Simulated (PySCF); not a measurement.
Species: cis-Zr(py)2F4, C10H10F4N2Zr (singlet state).
Structure used (PBE0-D3(BJ)/def2-SVP), in Å, numbered top down from 1:
```xyz
27
C10H10F4N2Zr angstrom
Zr    -1.760   -0.034   -1.582
N     -1.455    0.059    0.840
C     -1.398    1.239    1.470
C     -1.336    1.338    2.855
C     -1.334    0.169    3.611
C     -1.391   -1.057    2.952
C     -1.450   -1.068    1.563
H     -1.405    2.117    0.820
H     -1.293    2.321    3.327
H     -1.289    0.212    4.702
H     -1.394   -1.999    3.502
H     -1.496   -1.994    0.985
F     -1.612   -0.106   -3.497
N      0.682   -0.075   -1.531
C      1.337   -1.243   -1.533
C      2.723   -1.315   -1.609
C      3.453   -0.132   -1.683
C      2.768    1.081   -1.678
C      1.379    1.065   -1.603
H      0.707   -2.133   -1.471
H      3.216   -2.289   -1.612
H      4.544   -0.154   -1.746
H      3.297    2.033   -1.736
H      0.782    1.980   -1.596
F     -3.650   -0.009   -1.238
F     -1.362    1.875   -1.318
F     -1.417   -1.927   -1.172
```

The calculation used PySCF, PBE0-D3(BJ)/def2-SVP geometry optimisation, gas phase, def2 core potentials past Kr.

(1) Which atoms are bound to Zr1, and at what distances?

(2) List the angles at Zr1.

(3) Describe the arrangement about Zr1 in numbers.

(4) What are the other bond lengths?

(5) Give some angles away from the centre.

(6) What are the rotational constants (commonest isotopes, rigid rotor)?

## Answers

(1) 6 atoms: F25 1.922 Å, F13 1.922 Å, F27 1.967 Å, F26 1.968 Å, N2 2.443 Å, N14 2.443 Å. The nearest atom not counted as bound is H12, at 3.24 Å (others tie with it).

(2) 
```csv
angle,degrees,distance of the outer atoms (Å)
N14–Zr1–F25,168.5,4.34
N2–Zr1–F13,168.4,4.34
F26–Zr1–F27,150.5,3.81
F13–Zr1–F25,104.7,3.04
F25–Zr1–F26,99.3,2.97
F13–Zr1–F27,99.1,2.96
F13–Zr1–F26,98.9,2.96
F25–Zr1–F27,98.4,2.94
N2–Zr1–F25,86.9,3.02
F13–Zr1–N14,86.7,3.02
N2–Zr1–N14,81.7,3.20
N14–Zr1–F26,79.1,2.83
N2–Zr1–F27,79.0,2.83
N14–Zr1–F27,78.8,2.82
N2–Zr1–F26,78.7,2.82
```

(3) The three widest angles are 168.5°, 168.4° and 150.5°, the others run from 78.7° to 104.7°. The Zr–F distances aren't all alike: 1.922 to 1.968 Å.

(4) N2–C3 and 3 like bonds 1.338 Å; C3–C4 and 3 like bonds 1.390 Å; C4–C5 and 3 like bonds 1.392 Å. (A selection.)

(5) Zr1–N2–C3 120.4°, C3–N2–C7 119.2°, N2–C3–C4 122.3°, C3–C4–C5 118.7°, C4–C5–C6 118.8°.

(6) A = 435.1, B = 330.8, C = 243.4 MHz: an asymmetric top.

Point group: C2v (tolerance 0.08 Å). Charge 0, singlet. PBE0-D3(BJ)/def2-SVP frequencies: not computed here.

On 2 threads of an AMD EPYC 9R45, on a shared host, this took 13 min wall, 32 min CPU and 2.9 GiB of memory at its peak. These figures are those of the optimisation.
